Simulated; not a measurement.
`C[Se][SiH2]Cl` + `C[SeH]` → `C[Se][SiH2][Se]C` + HCl  (ligand exchange at the Si–Cl bond)

Program: an electronic-structure code. Geometries: PBE0-D4/def2-TZVP. ΔE: electronic, gas phase. CCSD(T)/CBS is the MP2 limit (def2-TZVPP, def2-QZVPP) plus CCSD(T) − MP2 in def2-TZVPP, frozen cores. This one scheme is used for every species. Functionals use def2-TZVPP. B3LYP here is the variant with VWN-RPA as its local correlation; programs differ in this. For Se outer-core shells are correlated without core-valence functions, which leaves a few kJ/mol of doubt a bond. Scalar relativity is left out up to krypton. Each species was taken in one conformer, which may not be the lowest.

```
             level  ΔE (kcal/mol)  difference from CCSD(T)/CBS
            PBE-D4            6.6                         -0.6
         r2SCAN-D4            8.1                          0.9
           PBE0-D4            7.0                         -0.2
          B3LYP-D4            8.0                          0.8
           ωB97X-V            8.8                          1.6
           ωB97M-V            8.7                          1.5
            B2PLYP            9.0                          1.8
               PBE            7.8                          0.6
            r2SCAN            8.5                          1.3
              PBE0            8.2                          1.0
             B3LYP           10.0                          2.8
     HF/def2-TZVPP           11.9                          4.7
    MP2/def2-TZVPP            7.0                         -0.2
SCS-MP2/def2-TZVPP            8.1                          0.9
   CCSD/def2-TZVPP            8.1                          0.9
CCSD(T)/def2-TZVPP            7.4                          0.2
     HF/def2-QZVPP           12.1                          4.9
    MP2/def2-QZVPP            6.9                         -0.3
SCS-MP2/def2-QZVPP            8.1                          0.9
      HF/CBS(def2)           12.1                          4.9
     MP2/CBS(def2)            6.7                         -0.5
    CCSD/CBS(def2)            7.9                          0.7
       CCSD(T)/CBS            7.2                            0
```

Largest T1 diagnostic among the species: 0.009.

In def2-TZVPP, CCSD(T) changes the Hartree–Fock value by −4.5 kcal/mol (the triples alone add −0.7 kcal/mol) and MP2 changes it by −4.9 kcal/mol. The D4 term adds −2.1 kcal/mol with B3LYP and −1.2 kcal/mol with PBE0; it sums over pairs of atoms, weighted by their polarisabilities, and B3LYP, whose exchange is more repulsive, gets the larger term.

CCSD(T)/CBS has its own doubt, a few kJ/mol and more with outer-core shells, so smaller differences from it don't rank the levels.

Wall times of runs on species here (2 to 13 atoms): CCSD(T)/def2-QZVPP single point, 0.95 s on 2 threads; PBE0-D4/def2-TZVPP single point (4 runs), 0.2 to 3.9 s each on 2 to 4 threads, plus one NVIDIA H100 GPU for one of the runs; r2SCAN-D4/def2-TZVPP single point (4 runs), 0.6 to 3.7 s each on 2 to 4 threads, plus one NVIDIA H100 GPU for one of the runs; wB97M-V/def2-TZVPP single point (4 runs), 0.8 to 7.5 s each on 2 to 4 threads, plus one NVIDIA H100 GPU for one of the runs; CCSD(T)/def2-TZVPP single point (4 runs), 0.25 to 82 s each on 2 to 4 threads, plus one NVIDIA H100 GPU for one of the runs; PBE0-D4/def2-TZVP vibrational analysis (3 runs), 1.5 to 97 s each on 2 to 4 threads. The processor was AMD EPYC 7R13 (where recorded). Some hosts and some GPUs were shared, and the program was a development build.
